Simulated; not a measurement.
# A basis-limit estimate, worked out

An elementary step of C2H6BFS, singlet (C₂H₆BFS ([CH3][CH2][B]([F])[SH]) → C₂H₆ (CC) + BSF; B–C, S–H broken or loosened, C–H formed or tightened). “Start” and “end” are the PBE0-D4/def2-TZVP structures reached by relaxing down either side of its saddle point, with the molecules still in contact.

Basis: def2-TZVPP and def2-QZVPP; cores frozen in the correlated methods.

Energies in eV:

| quantity | end | start |
| --- | --- | --- |
| Hartree–Fock, triple zeta (X = 3) | -16355.57904 | -16356.25333 |
| Hartree–Fock, quadruple zeta (X = 4) | -16356.13622 | -16356.80648 |
| MP2 correlation, X = 3 | -23.75657 | -23.77029 |
| MP2 correlation, X = 4 | -25.59948 | -25.62570 |
| CCSD(T) correlation, X = 3 | -25.96254 | -26.00943 |

Work out the step energy at the basis limit: extrapolate Hartree–Fock as E(X) = E∞ + A exp(−7.88 √X) and the MP2 correlation as E(X) = E∞ + B X^−2.97 (the exponents that Neese and Valeev fitted for def2-TZVPP and QZVPP), then add CCSD(T) − MP2 in triple zeta.

Each step is linear, so take the differences first (end − start): Hartree–Fock 0.67429 (X = 3) and 0.67026 (X = 4); MP2 correlation 0.01372 and 0.02622; CCSD(T) correlation 0.04689.
Two points give E∞ = E(4) + w [E(4) − E(3)], with w = 1/(exp(7.88 (2 − √3)) − 1) = 0.1377 for Hartree–Fock and w = 1/((4/3)^2.97 − 1) = 0.7407 for the correlation.
Hartree–Fock: 0.67026 + 0.1377 × (-0.00403) = 0.6697 eV.
MP2 correlation: 0.02622 + 0.7407 × 0.01250 = 0.0355 eV.
CCSD(T) − MP2: 0.04689 − 0.01372 = 0.0332 eV.
Sum: 0.6697 + 0.0355 + 0.0332 = 0.7384 eV, or 17.03 kcal/mol. Plain CCSD(T) in triple zeta gives 0.7212 eV, so the larger basis shifts the result by 0.0172 eV.

The T1 diagnostic stays at or below 0.015.

Labels in which every atom is bracketed show which atoms are joined, not bond orders.

For scale, one of the runs: CCSD(T)/def2-TZVPP, 250 basis functions, launched by `dft run in.yaml --threads 4 --pin off --events-out ev --progress --plain --max-ram 9574MiB`. Time: 2.3 min of wall clock on 4 CPU threads of an Arm Neoverse V2; the host was shared. Peak host memory: 5.5 GiB.
